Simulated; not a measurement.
Q: Spin polarisation of the 5p4 shell in the xenon ion Xe2+. Start: [Kr] 4d10 5s2 5p(up 2, down 2); electrons of 5p are moved from spin down to spin up, other shells keep equal spins. Method: scalar-relativistic Kohn-Sham, r2SCAN, spin-polarised, spherical densities, finite nucleus; meta-GGA in the generalised Kohn-Sham scheme; Fermi nuclear charge, rms radius of each element as measured or else 0.836 A^(1/3) + 0.57 fm; computed with a radial shooting solver on a logarithmic mesh with Libxc functionals. Estimate the energy gained and the exchange splitting at a moment of 2 Bohr magnetons.

A: At moment 2 the spin-polarisation energy is -1.078 eV and the 5p exchange splitting 2.179 eV, that is 1.090 eV per Bohr magneton; E = -I m^2/4 would give I = 1.078 eV.

Of two timed runs behind this, the shorter took 0.16 s of wall time and the longer 0.17 s, on one thread (processor not recorded).
